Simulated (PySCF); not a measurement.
Ground-state electric properties of a mixed set of molecules.

All values: CAM-B3LYP/def2-SVPD (PySCF) at GFN2-xTB geometries, gas phase, one conformer each. Core orbitals are frozen in the response; Δα² is half the sum of the squared differences of the principal polarisabilities.

Question: Rank by dipole moment, highest first.
A. `[O:1]=[C:2]1[SiH2:3][CH2:4][C@@:5]2([F:6])[CH2:7][C@@:8]12[F:9]` with O1–C2–Si3–C4 -159°, C2–Si3–C4–C5 -17°, Si3–C4–C5–F6 157°, C4–C5–C7–C8 105°
B. `[CH3:1][C:2](=[O:3])[C:4]1=[CH:5][SiH2:6][C:7]1([F:8])[F:9]` with C1–C2–C4–C5 180°
C. `[N:1]#[C:2][CH2:3][CH2:4][PH2:5]` with C2–C3–C4–P5 180°, C3–C4–P5–H 46° and -46°
D. `[CH3:1][C@@H:2]1[C@@H:3]([CH3:4])[P:5]1([PH2:6])=[S:7]` with C3–P5–P6–H -157° and 111°
E. `[CH3:1][C:2](=[S:3])[c:4]1[cH:5][cH:6][c:7]([C:8]#[N:9])[o:10]1` with C1–C2–C4–C5 180°
F. `[CH:1]#[C:2]/[CH:3]=[CH:4]/[CH2:5][O:6][SiH:7]([F:8])[F:9]` with C3–C4–C5–O6 133°, C4–C5–O6–Si7 168°, C5–O6–Si7–F8 -59°

Answer: A (4.54 D), D (4.19 D), C (3.33 D), F (2.79 D), B (2.63 D), E (1.59 D).

Question: Rank by polarisability anisotropy Δα, highest first.
A. `[O:1]=[C:2]1[SiH2:3][CH2:4][C@@:5]2([F:6])[CH2:7][C@@:8]12[F:9]` with O1–C2–Si3–C4 -159°, C2–Si3–C4–C5 -17°, Si3–C4–C5–F6 157°, C4–C5–C7–C8 105°
B. `[CH3:1][C@@H:2]1[C@@H:3]([CH3:4])[P:5]1([PH2:6])=[S:7]` with C3–P5–P6–H -157° and 111°
C. `[CH:1]#[C:2]/[CH:3]=[CH:4]/[CH2:5][O:6][SiH:7]([F:8])[F:9]` with C3–C4–C5–O6 133°, C4–C5–O6–Si7 168°, C5–O6–Si7–F8 -59°
D. `[CH3:1][C:2](=[O:3])[C:4]1=[CH:5][SiH2:6][C:7]1([F:8])[F:9]` with C1–C2–C4–C5 180°
E. `C1(C(=C)OC=C1[SiH3])(F)F`
F. `[CH3:1][C:2](=[S:3])[c:4]1[cH:5][cH:6][c:7]([C:8]#[N:9])[o:10]1` with C1–C2–C4–C5 180°

Answer: F (18.17 Å³), C (9.78 Å³), E (6.94 Å³), D (5.83 Å³), B (5.31 Å³), A (2.79 Å³).

All values together:

```json
{"SMILES": "CC(=S)c1ccc(C#N)o1", "formula": "C7H5NOS", "μ (D)": "1.59", "HOMO (eV)": "-8.19", "LUMO (eV)": "-2.29", "α (Å³)": "18.40", "Δα (Å³)": "18.17", "electrons": "78", "α per electron (Å³)": "0.236"}
{"SMILES": "C=CC[P@@](C)(P)=S", "formula": "C4H10P2S", "μ (D)": "4.20", "HOMO (eV)": "-7.51", "LUMO (eV)": "0.27", "α (Å³)": "18.39", "Δα (Å³)": "5.73", "electrons": "80", "α per electron (Å³)": "0.230"}
{"SMILES": "C#C/C=C/CO[SiH](F)F", "formula": "C5H6F2OSi", "μ (D)": "2.79", "HOMO (eV)": "-8.57", "LUMO (eV)": "-0.12", "α (Å³)": "13.08", "Δα (Å³)": "9.78", "electrons": "76", "α per electron (Å³)": "0.172"}
{"SMILES": "O=C1[SiH2]C[C@@]2(F)C[C@@]12F", "formula": "C5H6F2OSi", "μ (D)": "4.54", "HOMO (eV)": "-8.62", "LUMO (eV)": "-0.58", "α (Å³)": "12.15", "Δα (Å³)": "2.79", "electrons": "76", "α per electron (Å³)": "0.160"}
{"SMILES": "C=C1OC=C([SiH3])C1(F)F", "formula": "C5H6F2OSi", "μ (D)": "1.88", "HOMO (eV)": "-8.62", "LUMO (eV)": "-0.20", "α (Å³)": "13.24", "Δα (Å³)": "6.94", "electrons": "76", "α per electron (Å³)": "0.174"}
{"SMILES": "CC(=O)C1=C[SiH2]C1(F)F", "formula": "C5H6F2OSi", "μ (D)": "2.63", "HOMO (eV)": "-9.04", "LUMO (eV)": "-1.25", "α (Å³)": "12.81", "Δα (Å³)": "5.83", "electrons": "76", "α per electron (Å³)": "0.169"}
{"SMILES": "C[C@@H]1[C@@H](C)P1(P)=S", "formula": "C4H10P2S", "μ (D)": "4.19", "HOMO (eV)": "-7.39", "LUMO (eV)": "0.21", "α (Å³)": "18.21", "Δα (Å³)": "5.31", "electrons": "80", "α per electron (Å³)": "0.228"}
{"SMILES": "N#CCCP", "formula": "C3H6NP", "μ (D)": "3.33", "HOMO (eV)": "-9.15", "LUMO (eV)": "0.63", "α (Å³)": "9.69", "Δα (Å³)": "4.64", "electrons": "46", "α per electron (Å³)": "0.211"}
```

Conformers: `[CH3:1][C:2](=[S:3])[c:4]1[cH:5][cH:6][c:7]([C:8]#[N:9])[o:10]1` with C1–C2–C4–C5 180°; `[CH2:1]=[CH:2][CH2:3][P@@:4]([CH3:5])([PH2:6])=[S:7]` with C1–C2–C3–P4 104°, C2–C3–P4–C5 -66°, C3–P4–P6–H 73° and 165°; `[CH:1]#[C:2]/[CH:3]=[CH:4]/[CH2:5][O:6][SiH:7]([F:8])[F:9]` with C3–C4–C5–O6 133°, C4–C5–O6–Si7 168°, C5–O6–Si7–F8 -59°; `[O:1]=[C:2]1[SiH2:3][CH2:4][C@@:5]2([F:6])[CH2:7][C@@:8]12[F:9]` with O1–C2–Si3–C4 -159°, C2–Si3–C4–C5 -17°, Si3–C4–C5–F6 157°, C4–C5–C7–C8 105°; `[CH3:1][C:2](=[O:3])[C:4]1=[CH:5][SiH2:6][C:7]1([F:8])[F:9]` with C1–C2–C4–C5 180°; `[CH3:1][C@@H:2]1[C@@H:3]([CH3:4])[P:5]1([PH2:6])=[S:7]` with C3–P5–P6–H -157° and 111°; `[N:1]#[C:2][CH2:3][CH2:4][PH2:5]` with C2–C3–C4–P5 180°, C3–C4–P5–H 46° and -46°.

Q: How closely does the mean polarisability follow the number of electrons in this set?

A: The correlation coefficient is 0.69; α per electron runs from 0.160 to 0.236 Å³.

Timing: 8 timed runs behind this (TDDFT CAM-B3LYP/def2-SVPD; inputs of 11 to 17 atoms) took 17 s to 2 min of wall time each (median 73 s), on one thread of various AMD EPYC and Arm Neoverse processors (where recorded). Some hosts were shared with other jobs, which can slow a run.
